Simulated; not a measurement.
`[F][Sn-]1[O]C=CC=[O+]1` + CH₃OH → `C[O][Sn][F]` + `O=C/C=C\O` at 700 K and 1 bar (ligand exchange at the Sn–O bond).

Calculated with an electronic-structure code (gas phase, PBE0-D4/def2-TZVP geometries, no zero-point term in ΔE). CBS: MP2 limit from def2 TZ/QZ plus the TZ coupled-cluster correction, frozen cores. This one scheme is used for every species. Elements past krypton have def2 core potentials. For Sn outer-core shells are correlated without core-valence functions, which leaves a few kJ/mol of doubt a bond. One conformer a species, not always the lowest.

| species | CCSD(T)/CBS energy (Eh) | H − E (kJ/mol) | S (J/(mol·K)) |
| --- | --- | --- | --- |
| `[F][Sn-]1[O]C=CC=[O+]1` | -580.20750 | 235.9 | 491.3 |
| CH₃OH | -115.61712 | 170.8 | 288.5 |
| `C[O][Sn][F]` | -428.91146 | 169.2 | 412.2 |
| `O=C/C=C\O` | -266.88308 | 235.0 | 375.8 |

H − E and S are ideal-gas, rigid-rotor, harmonic terms from PBE0-D4/def2-TZVP, for one conformer and one mirror image of each species. 1 Eh = 2625.50 kJ/mol, R = 8.31446 J/(mol·K).

Task: By hand: ΔE, ΔH, ΔS and ΔG.

Result: ΔE = (-428.91146) + (-266.88308) − (-580.20750) − (-115.61712) = 0.03008 Eh = 79.0 kJ/mol. Δ(H − E) = 169.2 + 235.0 − 235.9 − 170.8 = -2.5, so ΔH = 76.5 kJ/mol. ΔS = 412.2 + 375.8 − 491.3 − 288.5 = 8.2 J/(mol·K). ΔG = 76.5 − 700 × (8.2)/1000 = 70.8 kJ/mol.

Task: By hand: the equilibrium constant, and the temperature at which ΔG would vanish if ΔH and ΔS stayed fixed.

Result: log₁₀ K = −ΔG/(RT ln 10) = -5.3. ΔG = 0 at ΔH/ΔS = 9329 K, far beyond where these terms or the molecules hold.

The number of gas molecules stays the same, so ΔS is small and ΔH decides. A doubt of 5 kJ/mol in ΔE shifts log₁₀ K by 0.4 here. Other conformers and mirror images would add mixing entropy, several J/(mol·K) or more a flexible species. These are equilibria of isolated gas molecules and say nothing of rates. Largest T1 diagnostic: 0.019 (customary marks: 0.02 for closed shells, 0.045 for open ones).

Wall times of runs on species here (6 to 10 atoms): PBE0-D4/def2-TZVP relaxation (4 runs), 6 to 52 s each; PBE0-D4/def2-TZVP vibrational analysis (4 runs), 29 s to 3.6 min each. They ran on 2 to 4 threads of AMD EPYC 7R13 or Arm Neoverse V2 (where recorded). Some hosts were shared with other jobs. The program was a development build.
